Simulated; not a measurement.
The numbers below are computed, except where a source is named.
Hs III, configuration [Rn] 5f14 6d4.5 7s1 7d0.5 (fractional occupations, a model configuration).

Code: a radial shooting solver on a logarithmic mesh with Libxc functionals. Model: scalar-relativistic Kohn-Sham, PBEsol, spin-polarised, spherical densities, finite nucleus; open shells are filled with parallel spins first (spin-orbit coupling, left out, can overturn this in heavy ions); Fermi nuclear charge, rms radius 5.97 fm (estimated from 0.836 A^(1/3) + 0.57 fm).

Energy parts (hartree):
total: -42514.4403
kinetic: 54593.0289
electron-nucleus: -111728.9072
Hartree: 15247.8508
exchange-correlation: -626.4127

Orbitals (lengths in bohr, moments of r in powers of bohr):
orbital,occ.,eigenvalue (hartree),<r^4>
1s up,1,-6397.816,7.850e-08
1s down,1,-6397.816,7.850e-08
2s up,1,-1279.939,9.801e-06
2s down,1,-1279.933,9.801e-06
2p up,3,-986.6197,0.00001108
2p down,3,-986.6148,0.00001108
3s up,1,-339.9050,0.0003469
3s down,1,-339.9028,0.0003469
3p up,3,-261.1857,0.0004875
3p down,3,-261.1835,0.0004875
3d up,5,-209.5231,0.0003891
3d down,5,-209.5194,0.0003891
4s up,1,-95.42678,0.006537
4s down,1,-95.42223,0.006537
4p up,3,-69.90855,0.01020
4p down,3,-69.90425,0.01020
4d up,5,-50.23352,0.01242
4d down,5,-50.22849,0.01241
4f up,7,-31.39936,0.01163
4f down,7,-31.39460,0.01163
5s up,1,-24.27183,0.09791
5s down,1,-24.26150,0.09792
5p up,3,-15.87058,0.1748
5p down,3,-15.86129,0.1747
5d up,5,-8.84623,0.3126
5d down,5,-8.83642,0.3112
5f up,7,-2.41312,1.020
5f down,7,-2.39013,0.9669
6s up,1,-4.69314,1.951
6s down,1,-4.64656,1.891
6p up,3,-2.58751,5.064
6p down,3,-2.49705,4.812
6d up,4.5,-0.99212,23.99
6d down,0,-0.85531,23.94
6f up,0,-0.22347,1454
7s up,1,-0.99520,60.10
7s down,0,-0.85569,62.50
7p up,0,-0.59210,200.1
7d up,0.5,-0.29778,1271

The highest occupied level is 7d up at -8.103 eV. The configuration is held as typed, so some empty levels lie below it. The spin density at the nucleus is 1265 e/bohr^3 (1s 3, 2s -8, 3s 3, 4s 5, 5s 1, 6s -161, 7s 1420). The density falls to 0.001 e/bohr^3 at r = 4.18 bohr. Summed over all electrons, <r^2> = 72.91 bohr^2, which gives a Langevin (diamagnetic) susceptibility term of -57.7 x 10^-6 cm^3/mol. The electron density at the nucleus is 2.816e+07 e/bohr^3 (large components only). Spin moment in Bohr magnetons: 6.

Cost: the run behind this took 0.85 s on one thread (processor not recorded).
